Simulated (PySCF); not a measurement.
Pu⁸¹⁺: ionisation energy

Pu⁸¹⁺ [Ne] 3s2 3p1 (2P) → Pu⁸²⁺ [Ne] 3s2 (1S), as a difference of total energies. Calculation: PySCF 2.14, in an uncontracted even-tempered set (16 s from 29 bohr⁻², ratio 2.5; 13 p from 37 bohr⁻², ratio 2.5; 4 d from 140 bohr⁻², ratio 2.7; 4 f from 210 bohr⁻², ratio 2.7); the spin-free X2C one-electron Hamiltonian (Gaussian nucleus). Correlated levels: outer shells: 1s2 frozen; virtual orbitals above 40 to 60 times the deepest correlated orbital energy dropped. The calculations carry no spin-orbit coupling.

| method | ionisation energy (eV) |
| --- | --- |
| UHF | 11429.9 |
| MP2 (outer shells) | 11430.7 |
| SCS-MP2 (outer shells) | 11430.6 |
| CCSD (outer shells) | 11430.8 |
| CCSD(T) (outer shells) | 11430.8 |

A first-order spin-orbit estimate (lowest level to lowest level, LS coupling) adds 689.1 eV.

Breit and QED terms and the two-electron picture change are absent.

First order in ζ underestimates the shift of j = l − 1/2 levels at high Z.

For comparison: 12260 ± 160 eV (theoretical estimate listed by NIST; NIST Atomic Spectra Database, ionization energies).
